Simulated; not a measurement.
All-electron atom: Gd in [Xe] 4f8 5d1 6s1 (not the ground configuration). Calculated with a radial shooting solver on a logarithmic mesh with Libxc functionals: Dirac Kohn-Sham, LDA (Slater exchange, VWN5 correlation), spin-unpolarised, spherical densities, finite nucleus; open shells fill j = l - 1/2 first; Fermi nuclear charge, rms radius 5.1569 fm.

Normalised radial functions P(r) = r R(r) (large component), r in bohr:

```
   r/bohr * 5d3/2 (the largest magnitude, 0.526, reaches the edge; | marks zero)
 0.002862                             *
 0.003359                             *
 0.003973                             *
 0.004662                             *
 0.005471                             *
 0.006472                             *
 0.007595                             *
 0.008913                             *
  0.01046                             *
  0.01237                             *
  0.01452                             *
  0.01704                             *
     0.02                             *
  0.02365                             *
  0.02776                             |*
  0.03257                             |*
  0.03823                             |*
  0.04522                             | *
  0.05307                             | *
  0.06227                             |  *
  0.07367                             |   *
  0.08645                             |    *
   0.1014                             |     *
    0.119                             |      *
   0.1408                             |      *
   0.1653                             |     *
   0.1939                             |    *
   0.2276                             | *
   0.2692                            *|
   0.3159                        *    |
   0.3708                     *       |
   0.4386                   *         |
   0.5147                   *         |
    0.604                     *       |
   0.7088                         *   |
   0.8384                             | *
   0.9839                             |        *
    1.155                             |              *
    1.355                             |                   *
    1.603                             |                       *
    1.881                             |                         *
    2.207                             |                          *
     2.59                             |                         *
    3.064                             |                        *
    3.596                             |                      *
     4.22                             |                   *
    4.992                             |                *
    5.858                             |             *
    6.874                             |         *
    8.067                             |       *
    9.543                             |    *
     11.2                             |  *
    13.14                             | *
    15.42                             |*
    18.24                             *
    21.41                             *
```

5d3/2: eigenvalue -1.168 eV, 2 radial nodes at r = 0.256, 0.791 bohr, <r> = 3.64 bohr, 90 % of the charge inside 6.33 bohr.

Time and hardware: the calculation behind this took 0.24 s of wall time on one thread (processor not recorded).
